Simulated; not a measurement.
Valence configurations of the fermium ion Fm2+ (all share [Rn]). Method: Dirac Kohn-Sham, PBE, spin-unpolarised, spherical densities, finite nucleus; open shells are shared between the two j in proportion to 2j + 1; Fermi nuclear charge, rms radius 5.89 fm (estimated from 0.836 A^(1/3) + 0.57 fm); computed with a radial shooting solver on a logarithmic mesh with Libxc functionals. Energies are relative to 5f12; eigenvalues in eV.

valence,E (eV),e(5f5/2),e(5f7/2),e(6d3/2),e(6d5/2),e(7p1/2)
5f12,0.000,-20.594,-18.625,-,-,-
5f11 6d1,7.890,-25.183,-23.112,-15.138,-14.211,-
5f11 6d0.5 7p0.5,9.752,-26.764,-24.688,-16.282,-15.303,-13.004
5f11 6d0.5 7s0.5,6.826,-25.972,-23.898,-15.663,-14.707,-
5f11 7p1,11.826,-28.378,-26.297,-,-,-13.751
5f11.5 7p0.5,5.201,-24.424,-22.400,-,-,-12.672
5f10 6d1.5 7s0.5,18.137,-30.764,-28.587,-17.229,-16.124,-
5f9.5 6d2 7s0.5,25.035,-33.198,-30.971,-17.987,-16.807,-
5f10 6d1 7p1,23.817,-33.194,-31.012,-19.023,-17.841,-14.345
5f11.5 7s0.5,2.369,-23.622,-21.599,-,-,-

NIST lists [Rn] 5f12 as the ground configuration; this level of theory agrees among the configurations tried. The energies are those of spherical spin-averaged densities, not of single terms.

Cost: 10 timed runs behind this took 0.18 to 0.21 s of wall time each (median 0.2 s), on one thread (processor not recorded).
